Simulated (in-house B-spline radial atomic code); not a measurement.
Spin-orbit splittings of orbital energies (j = l + 1/2 less j = l - 1/2) and ratios of mean radii (lower j over upper j) along the 49-electron series, configuration [Kr] 4d10 4f3. Computed with a radial B-spline atomic code at the basis-set limit: Dirac-Hartree-Fock, average of the configuration, finite nuclei.

For ions that NIST doesn't list, the configuration is carried over from the isoelectronic series.

```
  ion    Z  splitting of 3d (eV)  radius ratio of 3d  splitting of 4f (eV)  radius ratio of 4f  splitting of 3p (eV)  radius ratio of 3p
Fm51+  100                269.57             0.95532                24.704             0.98607               1410.28             0.85997
Md52+  101                282.47             0.95438                26.151             0.98576               1489.19             0.85639
No53+  102                295.84             0.95342                27.659             0.98544               1572.18             0.85272
Lr54+  103                309.69             0.95246                 29.23             0.98513               1659.42             0.84896
Rf55+  104                324.04             0.95148                30.865             0.98481               1751.23             0.84511
Db56+  105                338.89             0.95049                32.566             0.98448               1847.81             0.84116
Sg57+  106                354.26             0.94949                34.334             0.98415               1949.45             0.83711
Bh58+  107                370.16             0.94848                36.171             0.98382               2056.43             0.83296
Hs59+  108                386.61             0.94746                38.079             0.98348               2169.07              0.8287
Mt60+  109                     ?                   ?                     ?                   ?                     ?                   ?
Ds61+  110                 421.2             0.94538                42.115             0.98279               2412.36             0.81986
Rg62+  111                439.37             0.94432                44.246             0.98245               2543.95             0.81526
Cn63+  112                458.13             0.94325                46.454             0.98209               2682.58             0.81054
Fl65+  114                 497.5             0.94108                51.111             0.98138                2982.9             0.80071
Mc66+  115                     ?                   ?                     ?                   ?                     ?                   ?
Lv67+  116                     ?                   ?                     ?                   ?                     ?                   ?
Ts68+  117                 561.4             0.93773                58.723             0.98027               3498.75              0.7849
Og69+  118                584.05              0.9366                61.435              0.9799               3690.44             0.77933
```

(1) Fill in the row of Mt60+.

(2) Fill in the row of Mc66+.

(3) Fill in the row of Lv67+.

(4) With what power of Z does the column «splitting of 3p (eV)» change over this range?

Results:

(1) splitting of 3d (eV): 403.62; radius ratio of 3d: 0.94642; splitting of 4f (eV): 40.06; radius ratio of 4f: 0.98314; splitting of 3p (eV): 2287.54; radius ratio of 3p: 0.82434.

(2) splitting of 3d (eV): 518.14; radius ratio of 3d: 0.93998; splitting of 4f (eV): 53.563; radius ratio of 4f: 0.98101; splitting of 3p (eV): 3145.65; radius ratio of 3p: 0.79558.

(3) splitting of 3d (eV): 539.44; radius ratio of 3d: 0.93886; splitting of 4f (eV): 56.1; radius ratio of 4f: 0.98065; splitting of 3p (eV): 3317.34; radius ratio of 3p: 0.79032.

(4) A fit of the logarithm of its size against log Z from Z = 100 to 118 has slope 5.81. An unscreened hydrogenic electron would give 4 at low Z; screening makes the apparent power larger near the neutral end, and relativity raises it again at high Z.

Cost: 18 timed runs behind this needed 0.51 to 2.5 s of wall time each (median 0.77 s), on one thread (processor not recorded).
